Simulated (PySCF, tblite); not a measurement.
Isomers of C8H11O2P, one GFN2-xTB conformer each. Single-point energies are computed at PBE0/pcSseg-1 (PySCF, gas phase, no added dispersion term), electronic only.

**Question.** Rank them by PBE0/pcSseg-1 energy, lowest first (kJ/mol).
A. `[CH:1]#[C:2][CH2:3][P@@:4](=[O:5])([OH:6])[C:7]1=[CH:8][CH2:9][CH2:10][CH2:11]1` with C2–C3–P4–O5 81°, C3–P4–O6–H -138°, C3–P4–C7–C8 130°, C7–C8–C9–C10 9°, C8–C9–C10–C11 -13°, C9–C10–C11–C7 13°, P4–C7–C11–C10 174°
B. `[CH3:1][c:2]1[cH:3][cH:4][cH:5][cH:6][c:7]1[P@@:8]([CH3:9])(=[O:10])[OH:11]` with C6–C7–P8–C9 -121°, C7–P8–O11–H -116°
C. `[CH3:1][C:2]#[C:3][P:4]1(=[O:5])[CH2:6][CH2:7][C:8](=[O:9])[CH2:10][CH2:11]1` with C3–P4–C6–C7 168°, P4–C6–C7–C8 -63°, C6–C7–C8–O9 -113°, C7–C8–C10–C11 -66°
D. `[CH3:1][O:2][c:3]1[cH:4][cH:5][c:6]([P@H:7]([CH3:8])=[O:9])[cH:10][cH:11]1` with C1–O2–C3–C4 -1°, C5–C6–P7–C8 117°

**Answer.** B (0.0), D (147.0), C (244.9), A (258.7).

As drawn, the lowest has an aromatic ring, which the highest lacks; the highest has a C≡C bond and a C=C bond outside aromatic rings, which the lowest lacks. GFN2-xTB itself gives, in the same order: 0.0, 107.8, 236.6, 204.8. Both levels put the same isomer lowest; measured from each level's own lowest isomer, the values differ by up to 53.9 kJ/mol (C#CC[P@@](=O)(O)C1=CCCC1: 204.8 against 258.7).

**Question.** Which frontier levels, dipoles and rotational constants go with these structures?

**Answer.** 
```
                  SMILES  HOMO (eV, PBE0/pcSseg-1)  LUMO (eV)  dipole (D)       A, B, C (MHz)
  Cc1ccccc1[P@@](C)(=O)O                     -7.34      -0.82        2.99  1671, 767.6, 609.7
  COc1ccc([P@H](C)=O)cc1                     -6.86      -0.59        4.01  2771, 456.7, 413.9
    CC#CP1(=O)CCC(=O)CC1                     -7.29      -0.67        4.25  2001, 515.5, 505.6
C#CC[P@@](=O)(O)C1=CCCC1                     -7.37      -0.36        2.94  1264, 809.9, 646.2
```

**Question.** What happens when harmonic zero-point energies from GFN2-xTB frequencies are added?

**Answer.** 
```
                  SMILES  ZPE (kJ/mol)  electronic (kJ/mol)  with ZPE (kJ/mol)
  Cc1ccccc1[P@@](C)(=O)O         447.8                  0.0                0.0
  COc1ccc([P@H](C)=O)cc1         444.6                147.0              143.8
    CC#CP1(=O)CCC(=O)CC1         448.5                244.9              245.6
C#CC[P@@](=O)(O)C1=CCCC1         444.3                258.7              255.1
```

The zero-point energies span 4.2 kJ/mol. The order is unchanged.

Wall-clock times with 22 atoms in the input, where recorded: PBE0/pcSseg-1 NMR shielding in PySCF (4 runs), 62 s to 3 min each. They ran on one thread of Arm Neoverse V1 or Intel Xeon Platinum 8488C (where recorded). Each time covers all that its run computed. Some hosts were shared, so the times are rough.
